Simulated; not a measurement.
A set of 12 reactions (group exchange), with CCSD(T)/CBS values in kJ/mol:

```
                                                                        reaction      ΔE
                             `BN=C` + `C=C1O[SiH2]1` → `B/C=C1\O[SiH2]1` + `C=N`    77.0
  `N[CH2][Al]([OH])[OH]` + `CC1B[SiH2]1` → `[OH][Al]([OH])[CH]1B[SiH2]1` + `CCN`   -97.9
                                 `FB(CCl)[SiH2]S` + `CF` → `FCCCl` + `FB[SiH2]S`    39.6
`CC(C)C(C)C(C)C` + `[NH2][AlH][CH]=O` → `[CH3][Al]([NH2])[CH]=O` + `CC(C)CC(C)C`   -57.6
                          `[OH][Mg][F]` + `CCC(C)O` → `[CH3][Mg][F]` + `CCC(O)O`   133.8
           `F[SiH](Cl)[S][GeH3]` + `CCF` → `C[C@H](F)[Si@H](F)Cl` + `[SH][GeH3]`    92.5
      `O[SiH2]C[SiH](O)F` + `O=CC1CO1` → `O[Si@@H](F)[C@@H]1CO1` + `O=CC[SiH2]O`    32.0
    `CB[SiH](F)F` + `FC1=CC(F)(F)C1F` → `CB[Si](F)(F)F` + `FC1=C[C@H](F)[C@H]1F`  -221.3
  `C[SiH2][SiH](F)[SiH3]` + `[OH][GeH3]` → `C[SiH2][GeH2][OH]` + `F[SiH2][SiH3]`   -15.3
                       `[F][GaH][ZnH]` + `NCF` → `[NH2][ZnH]` + `F[CH2][GaH][F]`    21.1
                 `O=[CH][GaH2]` + `C=N[SiH2]F` → `F[SiH2]/N=[CH]/[GaH2]` + `C=O`   -14.4
                                             `CB(C)F` + `C=O` → `CB(F)C=O` + CH₄    17.7
```

Program: an electronic-structure code. Geometries: PBE0-D4/def2-TZVP. ΔE: electronic, gas phase. CBS: MP2 limit from def2 TZ/QZ plus the TZ coupled-cluster correction, frozen cores. This one scheme is used for every species. Double bonds are as drawn, so ΔE can hold a change between cis and trans. DFT in def2-TZVPP. B3LYP here is the variant with VWN-RPA as its local correlation; programs differ in this. For Ga, Ge, Mg outer-core shells are correlated without core-valence functions, which leaves a few kJ/mol of doubt a bond. Scalar relativity is left out up to krypton. One conformer a species, not always the lowest. Close contacts that the SMILES don't draw, and that count in the energies: Ga···N 2.25 Å in `F[SiH2]/N=[CH]/[GaH2]`.

Task: Give the mean, mean absolute and largest difference (level minus CCSD(T)/CBS, kJ/mol) for: PBE-D4, r2SCAN-D4, B3LYP-D4, ωB97X-V, r2SCAN, PBE0, HF/def2-TZVPP, SCS-MP2/def2-TZVPP, CCSD(T)/def2-TZVPP, HF/def2-QZVPP, MP2/def2-QZVPP, SCS-MP2/def2-QZVPP, HF/CBS(def2), MP2/CBS(def2). (Estimate.)

Result: the program gave:
```json
{"level": "PBE-D4", "mean": "3.6", "mean absolute": "8.6", "largest": "-20.2"}
{"level": "r2SCAN-D4", "mean": "1.5", "mean absolute": "4.8", "largest": "10.4"}
{"level": "B3LYP-D4", "mean": "3.1", "mean absolute": "6.2", "largest": "12.3"}
{"level": "ωB97X-V", "mean": "1.5", "mean absolute": "4.2", "largest": "14.7"}
{"level": "r2SCAN", "mean": "1.2", "mean absolute": "5.0", "largest": "10.9"}
{"level": "PBE0", "mean": "2.1", "mean absolute": "7.2", "largest": "17.4"}
{"level": "HF/def2-TZVPP", "mean": "0.5", "mean absolute": "8.2", "largest": "27.6"}
{"level": "SCS-MP2/def2-TZVPP", "mean": "-0.5", "mean absolute": "2.0", "largest": "-4.5"}
{"level": "CCSD(T)/def2-TZVPP", "mean": "-0.3", "mean absolute": "2.0", "largest": "-6.3"}
{"level": "HF/def2-QZVPP", "mean": "0.5", "mean absolute": "7.7", "largest": "24.9"}
{"level": "MP2/def2-QZVPP", "mean": "-0.6", "mean absolute": "4.0", "largest": "-11.1"}
{"level": "SCS-MP2/def2-QZVPP", "mean": "-0.4", "mean absolute": "2.7", "largest": "7.8"}
{"level": "HF/CBS(def2)", "mean": "0.5", "mean absolute": "7.7", "largest": "24.5"}
{"level": "MP2/CBS(def2)", "mean": "-0.5", "mean absolute": "4.3", "largest": "-10.7"}
```

The largest T1 diagnostic in the set is 0.017, for `O=[CH][GaH2]` (customary mark 0.02).

CCSD(T)/CBS is a level of theory with its own doubt, and the functionals carry their triple-zeta basis error, so these figures describe this set and don't rank the functionals.

Wall times of runs on species here (4 to 26 atoms): PBE-D4/def2-TZVPP single point (47 runs), 0.3 to 8 s each on 2 to 8 threads, plus one NVIDIA H100 GPU for 4 of the runs; B3LYP-D4/def2-TZVPP single point (47 runs), 0.4 to 14 s each on 2 to 8 threads, plus one NVIDIA H100 GPU for 4 of the runs; wB97X-V/def2-TZVPP single point (47 runs), 0.75 to 20 s each on 2 to 8 threads, plus one NVIDIA H100 GPU for 4 of the runs; CCSD(T)/def2-QZVPP single point (8 runs), 4.8 to 50 s each on 2 to 4 threads, plus one NVIDIA H100 GPU for one of the runs; PBE0-D4/def2-TZVP relaxation (47 runs), 0.85 s to 4 min each on 2 to 8 threads, plus one NVIDIA H100 GPU for 4 of the runs; PBE0-D4/def2-TZVP vibrational analysis (33 runs), 1.7 s to 5.6 min each on 2 to 8 threads. They ran on various AMD EPYC, Arm Neoverse and Intel Xeon processors (where recorded). Some hosts and some GPUs were shared, and the program was a development build.
